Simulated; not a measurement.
Ni2+, configuration [Ne] 3s2 3p5 3d8 4s1 (not the ground configuration). Method: scalar-relativistic Kohn-Sham, r2SCAN, spin-polarised, spherical densities, finite nucleus; open shells are filled with parallel spins first; meta-GGA in the generalised Kohn-Sham scheme; Fermi nuclear charge, rms radius 3.7757 fm; computed with a radial shooting solver on a logarithmic mesh with Libxc functionals.

Unscreened Slater integrals over Kohn-Sham orbitals (cm^-1). They are taken over the spin-up orbitals. Empty in this configuration: 4p.

| integral | value |
|---|---|
| F0(4s,4s) | 88946 |
| F0(4s,3d) | 111660 |
| G2(4s,3d) | 12461 |
| F0(4s,3p) | 113520 |
| G1(4s,3p) | 7422.9 |
| F0(4s,3s) | 113970 |
| G0(4s,3s) | 5368.0 |
| F0(4s,4p) | 82599 |
| G1(4s,4p) | 55758 |
| F0(3d,3d) | 227540 |
| F2(3d,3d) | 106080 |
| F4(3d,3d) | 66166 |
| F0(3d,3p) | 241470 |
| F2(3d,3p) | 114790 |
| G1(3d,3p) | 141630 |
| G3(3d,3p) | 86315 |
| F0(3d,3s) | 246200 |
| G2(3d,3s) | 107920 |
| F0(3d,4p) | 98895 |
| F2(3d,4p) | 22668 |
| G1(3d,4p) | 9131.7 |
| G3(3d,4p) | 7884.2 |
| F0(3p,3p) | 258960 |
| F2(3p,3p) | 129820 |
| F0(3p,3s) | 264210 |
| G1(3p,3s) | 175200 |
| F0(3p,4p) | 100260 |
| F2(3p,4p) | 19377 |
| G0(3p,4p) | 4900.4 |
| G2(3p,4p) | 5641.1 |
| F0(3s,3s) | 269940 |
| F0(3s,4p) | 100590 |
| G1(3s,4p) | 5603.9 |
| F0(4p,4p) | 77687 |
| F2(4p,4p) | 41796 |

Derived for the open shells (J is the average intra-shell exchange parameter used in DFT+U). 3p: J = F2/5 = 25960 cm^-1. 3d: Racah B = F2/49 - 5 F4/441 = 1415 cm^-1, C = 35 F4/441 = 5251 cm^-1, C/B = 3.71, F4/F2 = 0.624, J = (F2 + F4)/14 = 12300 cm^-1.

The calculation behind this took 0.19 s on one thread of Intel Xeon Platinum 8488C. The host was shared with other jobs.
